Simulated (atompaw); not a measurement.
# californium: one change to a PAW (atompaw) potential, before and after

- Element: Cf
- Generator: atompaw 4.2.0.5
- Type: PAW
- Functional: LDA (PW92)
- Relativity: scalar-relativistic
- Frozen core: [Xe] 4f14 5d10
- Valence charge: 20
- Reference configuration: 5f10 6s2 6p6 6d0 7s2 7p0
- Partial waves: 6s (bound); 7s (bound); 6p (bound); 7p (bound, empty); 6d (bound, empty); 6d channel at 2.75 Ry; 5f (bound); 5f channel at 0.1 Ry
- Local potential: ultrasoft scheme with l = 4 at -0.5 Ry, radius 2.10 bohr
- Core correction: smooth core density matched at 1.45 bohr
- Augmentation charge: sinc compensation charge, radius 1.95 bohr; PAW radius 2.60 bohr; waves and projectors: bloechl

Change: local potential ultrasoft scheme with l = 4 at -0.5 Ry, radius 1.56 bohr.

Cutoffs: the cutoffs (Ry, on a coarse ladder) from which the occupation-weighted sum of valence levels, in a spherical-Bessel basis at the reference potential, stays within 10 and 1 mRy of its value at 400 Ry; they do not see the model core or the augmentation charge, which bear on the density cutoff.

Q: What does the change do?

A: The potential gets harder (45 Ry and 55 Ry → 80 Ry and 100 Ry); a bound ghost appears in s, which as a rule spoils a file; the range in which the s phases agree narrows (upper end 3.1 → 0.4). A state that the projectors do not describe sees the local part alone, so a deeper or shallower local part can create or remove a ghost.

```tsv
quantity	base	changed
cutoff, loose	45 Ry	80 Ry
cutoff, tight	55 Ry	100 Ry
loose cutoff by channel (10 mRy a level)	s 18 Ry, p 18 Ry, f 35 Ry	s 55 Ry, p 50 Ry, f 55 Ry
bound ghosts	none	s
s: phases at 2.62 bohr within 0.05 rad from the reference energy up to (Ry; the scan ends near 5)	3.1	0.4
p: phases at 2.62 bohr within 0.05 rad from the reference energy up to (Ry; the scan ends near 5)	2.1	1.2
d: phases at 2.62 bohr within 0.05 rad from the reference energy up to (Ry; the scan ends near 5)	4.9	4.6
f: phases at 2.62 bohr within 0.05 rad from the reference energy up to (Ry; the scan ends near 5)	2.2	2.3
lowest overlap eigenvalue by channel	s 0.36, p 0.56, d 0.72, f 1.00	s 0.06, p 0.20, d 0.40, f 1.00
```

 A true bound ghost makes a file unfit for plane-wave use even where its test errors are small: the radial tests pick states by their node count and pass the ghost by. The cutoffs see the waves, projectors and local potential, not the compensation charge or the core.

Cost: of two timed runs behind this, the shorter took 18 s of wall time and the longer 22 s, on one thread (processor not recorded).
